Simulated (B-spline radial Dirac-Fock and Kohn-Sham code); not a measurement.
# At⁷⁺: non-radiative channels of the 3p3/2 vacancy

System: At⁷⁺ in the configuration [Xe] 4f14 5d10.

The computed values come from an atomic code on a B-spline grid: independent-particle rates on relativistic LDA orbitals of the hole state (multipoles up to L = 3, Coulomb Auger matrix elements, transition energies from Dirac-Fock). Kinetic energies are configuration averages from the vacuum level; the two-hole energies are estimated from single-hole states.

```csv
transition,kinetic energy (eV),width (meV),share (%)
M3-M4N6,166.2,213,2.3
M3-M4N7,171.2,308,3.3
M3-M4O3,274.1,116,1.2
M3-M5N6,285.5,2520,27.0
M3-M5N7,293.5,3070,32.8
M3-M5O1,310.9,250,2.7
M3-M5O2,363.5,250,2.7
M3-M5O3,395.3,293,3.1
M3-M5O5,480.2,129,1.4
M3-N2N3,1616.5,92.9,1.0
M3-N3N3,1764.0,120,1.3
M3-N3N4,1991.1,180,1.9
M3-N3N5,2021.3,233,2.5
M3-N3N6,2316.4,167,1.8
M3-N3N7,2323.6,192,2.1
M3-N6N7,2875.0,188,2.0
```

Coster-Kronig rates are the weakest part of this model and often come out 1.5 to 2.5 times too large. The listed channels hold 89 % of the non-radiative rate. Summed by principal shells, of 9.34 eV in all: MMN 65.4 %, MNN 17.6 %, MMO 13.3 %, MNO 3.5 %.
